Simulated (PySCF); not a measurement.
CrO₂F₂, SMILES [Cr](=[O])([F])(=[O])[F], multiplicity 1. Heavy atoms are numbered as in [Cr:1](=[O:2])(=[O:3])([F:4])[F:5].

Coordinates come from a B3LYP-D3(BJ)/def2-SVP optimisation. The spin state was assumed, not searched. The isomer is the one that the SMILES or the coordinates give; other isomers of the formula were not compared.

These are ωB97X/def2-TZVP (PySCF) values and carry that method's errors.

ESP charges are fitted to the potential on shells at 1.4 to 2.0 van der Waals radii. Atomic charges (e), one atom of each kind:

```csv
atom,ESP fit,IAO,meta-Löwdin,Löwdin
Cr1,1.04,1.66,1.55,0.51
O2,-0.26,-0.38,-0.34,-0.10
F4,-0.26,-0.45,-0.44,-0.16
```
